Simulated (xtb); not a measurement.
xtb input (GFN1-xTB):

```bash
xtb mol.xyz --gfn 1 --sp --chrg 1 --uhf 1
```
mol.xyz:
```
3

Si    -0.00000000    -0.00000000    -1.76183866
C      0.00000000     0.00000000     0.00000000
Si     0.00000000     0.00000000     1.76183866
```

Output:

```
           -------------------------------------------------
          |                Calculation Setup                |
           -------------------------------------------------

           -------------------------------------------------
          |                 G F N 1 - x T B                 |
           -------------------------------------------------

        Reference                      10.1021/acs.jctc.7b00118
      * Hamiltonian:
        H0-scaling (s, p, d)           1.850000    2.250000    2.000000
        zeta-weighting                 0.000000
      * Dispersion:
        s8                             2.400000
        a1                             0.630000
        a2                             5.000000
        s9                             0.000000
      * Repulsion:
        kExp                           1.500000
        rExp                           1.000000
      * Coulomb:
        alpha                          2.000000
        third order                    atomic
        anisotropic                    false
      * Halogen bond correction:
        rad-scale                      1.300000
        damping                        0.440000

          ...................................................
          :                      SETUP                      :
          :.................................................:
          :  # basis functions                  24          :
          :  # atomic orbitals                  22          :
          :  # shells                            8          :
          :  # electrons                        11          :
          :  # halogen bonds                     0          :
          :  max. iterations                   250          :
          :  Hamiltonian                  GFN1-xTB          :
          :  restarted?                      false          :
          :  GBSA solvation                  false          :
          :  PC potential                    false          :
          :  electronic temp.          300.0000000     K    :
          :  accuracy                    1.0000000          :
          :  -> integral cutoff          0.2500000E+02      :
          :  -> integral neglect         0.1000000E-07      :
          :  -> SCF convergence          0.1000000E-05 Eh   :
          :  -> wf. convergence          0.2000000E-04 e    :
          :  Broyden damping             0.4000000          :
          :  net charge                          1          :
          :  unpaired electrons                  1          :
          ...................................................

 iter      E             dE          RMSdq      gap      omega  full diag
   1     -5.1793840 -0.517938E+01  0.125E+01    3.41       0.0  T
   2     -5.2097241 -0.303401E-01  0.486E+00    2.63       1.0  T
   3     -5.2097468 -0.227634E-04  0.353E+00    2.95       1.0  T
   4     -5.2205079 -0.107610E-01  0.608E-01    2.69       1.0  T
   5     -5.2204189  0.889994E-04  0.319E-01    2.74       1.0  T
   6     -5.2205826 -0.163671E-03  0.171E-02    2.71       3.4  T
   7     -5.2205829 -0.319692E-06  0.304E-03    2.71      19.0  T
   8     -5.2205829 -0.121926E-07  0.809E-05    2.71     713.9  T
   9     -5.2205829 -0.112346E-10  0.170E-06    2.71   33924.5  T

   *** convergence criteria satisfied after 9 iterations ***

         #    Occupation            Energy/Eh            Energy/eV
      -------------------------------------------------------------
         1        2.0000           -0.7697065             -20.9448
         2        2.0000           -0.7466924             -20.3185
         3        2.0000           -0.6159530             -16.7609
         4        1.9995           -0.5616503             -15.2833
         5        1.9995           -0.5616503             -15.2833
         6        1.0010           -0.5479175             -14.9096 (HOMO)
         7                         -0.4483065             -12.1990 (LUMO)
         8                         -0.4483065             -12.1990
         9                         -0.4098207             -11.1518
        10                         -0.4098207             -11.1518
        11                         -0.3472269              -9.4485
       ...                                ...                  ...
        22                          0.8470385              23.0491
      -------------------------------------------------------------
                  HL-Gap            0.0996111 Eh            2.7106 eV
             Fermi-level           -0.5262832 Eh          -14.3209 eV

 SCC (total)                   0 d,  0 h,  0 min,  0.006 sec
 SCC setup                      ...        0 min,  0.000 sec (  2.865%)
 Dispersion                     ...        0 min,  0.000 sec (  0.968%)
 classical contributions        ...        0 min,  0.000 sec (  0.621%)
 integral evaluation            ...        0 min,  0.002 sec ( 26.708%)
 iterations                     ...        0 min,  0.002 sec ( 33.265%)
 molecular gradient             ...        0 min,  0.002 sec ( 31.243%)
 printout                       ...        0 min,  0.000 sec (  4.030%)

         :::::::::::::::::::::::::::::::::::::::::::::::::::::
         ::                     SUMMARY                     ::
         :::::::::::::::::::::::::::::::::::::::::::::::::::::
         :: total energy              -5.166293892389 Eh    ::
         :: gradient norm              0.019685885911 Eh/a0 ::
         :: HOMO-LUMO gap              2.710554702569 eV    ::
         ::.................................................::
         :: SCC energy                -5.220582893159 Eh    ::
         :: -> electrostatic           0.077959176938 Eh    ::
         :: repulsion energy           0.055468455308 Eh    ::
         :: dispersion energy         -0.001179454538 Eh    ::
         :: halogen bond corr.         0.000000000000 Eh    ::
         :: add. restraining           0.000000000000 Eh    ::
         :: total charge               1.000000000000 e     ::
         :::::::::::::::::::::::::::::::::::::::::::::::::::::

           -------------------------------------------------
          |                Property Printout                |
           -------------------------------------------------

    * Orbital Energies and Occupations

         #    Occupation            Energy/Eh            Energy/eV
      -------------------------------------------------------------
         1        2.0000           -0.7697065             -20.9448
         2        2.0000           -0.7466924             -20.3185
         3        2.0000           -0.6159530             -16.7609
         4        1.9995           -0.5616503             -15.2833
         5        1.9995           -0.5616503             -15.2833
         6        1.0010           -0.5479175             -14.9096 (HOMO)
         7                         -0.4483065             -12.1990 (LUMO)
         8                         -0.4483065             -12.1990
         9                         -0.4098207             -11.1518
        10                         -0.4098207             -11.1518
        11                         -0.3472269              -9.4485
        12                         -0.3306912              -8.9986
        13                         -0.2944904              -8.0135
        14                         -0.2944904              -8.0135
        15                         -0.2728493              -7.4246
        16                         -0.2728493              -7.4246
        17                         -0.2261443              -6.1537
       ...                                ...                  ...
        22                          0.8470385              23.0491
      -------------------------------------------------------------
Note: The following floating-point exceptions are signalling: IEEE_DENORMAL
normal termination of xtb
                  HL-Gap            0.0996111 Eh            2.7106 eV
             Fermi-level           -0.5262832 Eh          -14.3209 eV

  Mulliken/CM5 charges         n(s)   n(p)   n(d)
     1Si    0.62938  0.58215   1.826  1.143  0.401
     2C    -0.25876 -0.16429   1.203  3.056  0.000
     3Si    0.62938  0.58215   1.826  1.143  0.401

Wiberg/Mayer (AO) data.
largest (>0.10) Wiberg bond orders for each atom

 ---------------------------------------------------------------------------
     #   Z sym  total        # sym  WBO       # sym  WBO       # sym  WBO
 ---------------------------------------------------------------------------
     1  14 Si   2.344 --     2 C    1.833     3 Si   0.511
     2   6 C    3.665 --     1 Si   1.833     3 Si   1.833
     3  14 Si   2.344 --     2 C    1.833     1 Si   0.511
 ---------------------------------------------------------------------------

Topologies differ in total number of bonds
Writing topology from bond orders to xtbtopo.mol

 dipole moment from electron density (au)
     X       Y       Z
  -0.0000   0.0000   0.0000  total (Debye):    0.000

           -------------------------------------------------
          | TOTAL ENERGY               -5.166293892389 Eh   |
          | GRADIENT NORM               0.019685885911 Eh/α |
          | HOMO-LUMO GAP               2.710554702569 eV   |
           -------------------------------------------------

------------------------------------------------------------------------
------------------------------------------------------------------------
 total:
 SCF:
```
